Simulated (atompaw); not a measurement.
## Building the PAW (atompaw) potential for Cl (PBE, scalar-relativistic).

atompaw 4.2.0.5 was run on this input:

```
Cl 17
GGA-PBE scalarrelativistic loggrid 1500 logderivrange -4 5 226
3 3 0 0 0 0
3 0 1.75
3 1 5.25
0 0 0
c
c
v
c
v
2
1.80 1.65 1.75 1.75
y
-0.65
n
y
1.85
n
y
0.4
y
1.8
n
custom polynom vanderbiltortho sinc
3 0 troulliermartins
1.80
1.15
1.80
1.80
1.80
1.80
PWSCFOUT
UPFDX 0.0125d0 UPFXMIN -7.d0 UPFZMESH 17.d0
END
```

Command:

```bash
atompaw < Cl.input > Cl.log
```

Output (summary file):

```
[... start of the log left out ...]
   Valence                  :      -78.97587138335859

 PAW parameters:
       lmax =            2
         rc =    1.8054020190130822
        irc =         1028
   rc_shape =    1.6526992040832222
    rc_vloc =    1.7624090472681320
    rc_core =    1.7624090472681320
   Vloc: Norm-conserving Troullier-Martins with l= 3;e=   0.0000E+00
   Projector type: polynomial pseudization + Vanderbilt ortho.
   Sinc^2 compensation charge shape zeroed at   1.6527E+00

 Number of basis functions     6
 No.   n  nodes  l      Energy         Cp coeff         Occ
  1    3    2    0   -0.1533183E+01 -0.8946188E+00  0.1750000E+01
  2  999    3    0   -0.6500000E+00 -0.4870473E+00  0.0000000E+00
  3    3    1    1   -0.6419573E+00  0.5791284E+02  0.5250000E+01
  4  999    2    1    0.1850000E+01  0.5492244E-02  0.0000000E+00
  5  999    0    2    0.4000000E+00 -0.8988907E+02  0.0000000E+00
  6  999    1    2    0.1800000E+01 -0.1706205E+02  0.0000000E+00

 Eigenvalues of overlap operator (in the basis of projectors):
    1       -4.54104920E-03
    2        3.95326605E-04
    3        7.70284905E-01
    4        6.26200060E+00
    5        1.13718734E+02
    6        6.99150012E+02

The overlap operator has at least one negative eigenvalue!
It might be not positive definite...
Program is stopping.
This probably means that your projectors are too similar
or that your PAW basis is incomplete.
Advice: try to change your input parameters (f.i. : reference energies).
```

The run stopped because the overlap operator built from these waves and projectors is not positive definite.

The run took about 1 s on one core of a shared server CPU.
